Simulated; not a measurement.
Harmonic frequencies (cm⁻¹) at PBE0-D4/def2-TZVP from the program: 62, 68, 114, 219, 236, 450, 647, 724, 1176, 1183, 1220, 1483, 1492, 1500, 2715, 3009, 3075, 3087.

Each molecule was computed in one conformer, which needn't be the lowest.

Q: Which molecule is it?
A. `C[O][Al][SH]`•
B. `C[O][GaH]`•
C. `O[Si](O)Cl`•
D. `O=C=[N][GeH2]`•

A: A.

Wall times of runs on species here: PBE0-D4/def2-TZVP vibrational analysis (4 runs), 60 to 94 s each. They ran on 2 to 4 threads of Arm Neoverse V1 (where recorded). Some shared hosts; development build.
